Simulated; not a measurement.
Species: AsH₃, charge -1, doublet. AsH3- (parent SMILES [AsH3], doublet).
B3LYP-D3(BJ)/def2-TZVP minimum from the program:
```
As
H 1 1.5335
H 1 1.7456 2 86.01
H 1 1.7456 2 86.01 3 -140.56
```
Charge -1, spin multiplicity 2.

Total energies in aug-cc-pVTZ, 9 correlated electrons, 14 frozen orbitals. UHF or UKS for unpaired electrons; spin-orbit terms are left out. Cores are frozen in correlated methods (noble-gas shells, and filled d and f shells in the p block). No relativity. The UHF reference of H3As- (parent SMILES [AsH3], doublet) is spin-contaminated (<S^2> up to 0.03 over the pure value in the sets run). The spin of H3As- (parent SMILES [AsH3], doublet) was assumed, and the state is the lowest solution found for it.

| method | program | energy (Eh) | minus CCSDT(Q) (mEh) |
|---|---|---|---|
| HF | unnamed code | -2235.89822 | 219.60 |
| MP2 | unnamed code | -2236.07853 | 39.29 |
| CCSD | unnamed code | -2236.10697 | 10.85 |
| CCSD(T) | unnamed code | -2236.11619 | 1.63 |
| CCSDT(Q) | unnamed code | -2236.11782 | 0.00 |

Rough core times of the program's runs on a shared machine: CCSD(T) 40 s, CCSDT(Q) 20 min.
